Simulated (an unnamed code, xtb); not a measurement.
## Redistribution: CH2FI + CH3I → CH2I2 + CH3F

Species: CH2FI (fluoroiodomethane) `FCI`, singlet; CH3I (methyl iodide) `CI`, singlet; CH2I2 (diiodomethane) `ICI`, singlet; CH3F (fluoromethane) `CF`, singlet. The partners trade F for I; both sit on C, so the bond types are kept.

Shapes, held fixed at every level: PBE0-D4/def2-TZVP. Programs: unnamed code, xtb 6.7.1. The zero-point and thermal change to 298 K, harmonic and unscaled (PBE0-D4/def2-TZVP), is +0.5 kJ/mol.

```
              level                    kind  ΔH(298 K) (kJ/mol)  less CCSD(T)/def2-TZVPP core time (sum over the molecules)
           GFN2-xTB          semi-empirical               +12.9                     +1.9                                  –
  PBE-D4/def2-TZVPP                     GGA               +16.8                     +5.8                               11 s
B3LYP-D4/def2-TZVPP           global hybrid               +13.7                     +2.7                            4.9 min
BHLYP-D4/def2-TZVPP           global hybrid               +10.8                     -0.2                               14 s
 PBE0-D4/def2-TZVPP           global hybrid               +15.3                     +4.3                               11 s
 wB97M-V/def2-TZVPP  range-separated hybrid               +15.0                     +4.0                               39 s
     MP2/def2-TZVPP     perturbation theory                +5.2                     -5.8                                  –
 CCSD(T)/def2-TZVPP   coupled cluster or CI               +11.0                      0.0                            1.8 min
```

The highest level, CCSD(T)/def2-TZVPP, gives ΔH(298 K) = +11.0 kJ/mol; the levels span +5.2 to +16.8. The column of differences is taken from that level and isn't an error. No measured value is set beside it here. For atoms past krypton def2 sets carry core potentials with scalar relativity. Correlated rows may include outer-core shells of I, which these sets cover unevenly. Core time is wall time times threads, on shared x86 and Arm servers, and rough.

Run times: 37 timed runs behind this, on 1 to 4 threads of various AMD EPYC, Arm Neoverse and Intel Xeon processors (where recorded). Of these: PBE0-D4/def2-TZVP vibrational analysis in the unnamed code (4 runs, 5 atoms), 7.5 to 44 s each on 2 to 4 threads. The times give a sense of scale, and aren't a controlled comparison. Some hosts were shared, so the times are rough. The unnamed code was a development build.
